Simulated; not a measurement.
`CO[SiH](F)Cl` → `F[SiH2]Cl` + `C=O` at 400 K and 1 bar (β-hydride elimination).

Gas-phase electronic energies from the program, PBE0-D4/def2-TZVP geometries. CBS: MP2 limit from def2 TZ/QZ plus the TZ coupled-cluster correction, frozen cores. This one scheme is used for every species. One conformer a species, not always the lowest.

| species | CCSD(T)/CBS energy (Eh) | H − E (kJ/mol) | S (J/(mol·K)) |
| --- | --- | --- | --- |
| `CO[SiH](F)Cl` | -964.44325 | 179.7 | 381.2 |
| `F[SiH2]Cl` | -849.96195 | 76.1 | 299.2 |
| `C=O` | -114.39408 | 83.9 | 229.4 |

H − E and S are ideal-gas, rigid-rotor, harmonic terms from PBE0-D4/def2-TZVP, for one conformer and one mirror image of each species. 1 Eh = 2625.50 kJ/mol, R = 8.31446 J/(mol·K).

Question: By hand: ΔE, ΔH, ΔS and ΔG.

Answer: ΔE = (-849.96195) + (-114.39408) − (-964.44325) = 0.08722 Eh = 229.0 kJ/mol. Δ(H − E) = 76.1 + 83.9 − 179.7 = -19.7, so ΔH = 209.3 kJ/mol. ΔS = 299.2 + 229.4 − 381.2 = 147.4 J/(mol·K). ΔG = 209.3 − 400 × (147.4)/1000 = 150.3 kJ/mol.

Question: By hand: the equilibrium constant, and the temperature at which ΔG would vanish if ΔH and ΔS stayed fixed.

Answer: log₁₀ K = −ΔG/(RT ln 10) = -19.6. ΔG = 0 at ΔH/ΔS = 1420 K.

The number of gas molecules changes by +1, which sets the sign of ΔS. A doubt of 5 kJ/mol in ΔE shifts log₁₀ K by 0.7 here. Other conformers and mirror images would add mixing entropy, several J/(mol·K) or more a flexible species. These are equilibria of isolated gas molecules and say nothing of rates. Largest T1 diagnostic: 0.015 (customary marks: 0.02 for closed shells, 0.045 for open ones).

Wall-clock times of runs on species here (4 to 9 atoms): PBE0-D4/def2-TZVP relaxation (3 runs), 4.1 to 12 s each; PBE0-D4/def2-TZVP vibrational analysis (3 runs), 4 to 58 s each. They ran on 2 to 4 threads of AMD EPYC 7R13 or Intel Xeon 6975P-C (where recorded). Some hosts were shared, so the times are rough. The program was a development build.
